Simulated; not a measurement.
Compare A (`FCC1=C[SiH2]1`) with its isomer B (`C#CC(F)[SiH3]`).

Computed with an electronic-structure code on PBE0-D4/def2-TZVP structures; ΔE is electronic, products minus reactants. CBS: MP2 limit from def2 TZ/QZ plus the TZ coupled-cluster correction, frozen cores. DFT in def2-TZVPP. B3LYP here is the variant with VWN-RPA as its local correlation; programs differ in this. Each species was taken in one conformer, which may not be the lowest.

A:

```xyz
10

F     1.368   -0.543    1.874
C     0.374    0.330    1.481
C    -0.044    0.087    0.090
C    -0.929    0.580   -0.776
Si    0.031   -0.759   -1.509
H    -0.473    0.204    2.165
H     0.761    1.350    1.591
H    -1.680    1.361   -0.760
H    -0.537   -2.116   -1.687
H     1.129   -0.494   -2.469
```

B:

```xyz
10

C     2.193   -0.184   -0.885
C     1.301   -0.078   -0.088
C     0.178    0.059    0.811
F     0.128   -1.001    1.717
Si   -1.467    0.110   -0.165
H     2.994   -0.279   -1.580
H     0.285    0.980    1.397
H    -1.591   -1.134   -0.959
H    -2.586    0.227    0.804
H    -1.435    1.299   -1.053
```

Problem. Which isomer does CCSD(T)/CBS put lower? Give the gap. (An estimate is asked.)

Solution. The calculation gave: A, by 27.3 kJ/mol.

Problem. Give E(B) − E(A) in kJ/mol with CCSD/def2-TZVPP, B3LYP-D4, PBE0-D4, r2SCAN-D4, BLYP-D4, B2PLYP, CCSD(T)/def2-TZVPP. (Best estimate.)

Solution. The program gave: CCSD/def2-TZVPP 25.1, B3LYP-D4 24.4, PBE0-D4 49.4, r2SCAN-D4 41.8, BLYP-D4 16.7, B2PLYP 22.8, CCSD(T)/def2-TZVPP 25.9. None reverses the order clearly.

Problem. Does the order hold for the free energy at 298.15 K (harmonic terms from PBE0-D4)? (Best estimate.)

Solution. Computed: Yes: G(B) − G(A) = +15.1 kJ/mol, for one conformer each. Modes under 60 cm⁻¹, often nearly free rotors, make the harmonic entropy too high.

Largest T1 diagnostic: 0.013.

From PBE to PBE0 (25 % exact exchange), in def2-TZVPP and without D4, E(B) − E(A) moves by +6.4 kJ/mol. In def2-TZVPP, CCSD(T) changes the Hartree–Fock value by +10.0 kJ/mol (the triples alone add +0.8 kJ/mol) and MP2 changes it by +10.8 kJ/mol.

Wall times of runs on species here (10 atoms): BLYP-D4/def2-TZVPP single point (2 runs), 1.7 to 1.8 s each; PBE0-D4/def2-TZVPP single point (2 runs), 2.4 s each; B3LYP-D4/def2-TZVPP single point (2 runs), 3.6 to 3.8 s each; PBE0-D4/def2-TZVP relaxation (2 runs), 21 to 26 s each; CCSD(T)/def2-TZVPP single point (2 runs), 1.7 min each; PBE0-D4/def2-TZVP vibrational analysis (2 runs), 1.9 min each. They ran on 4 threads of Arm Neoverse V1 or Arm Neoverse V2. The hosts were shared, and the program was a development build.
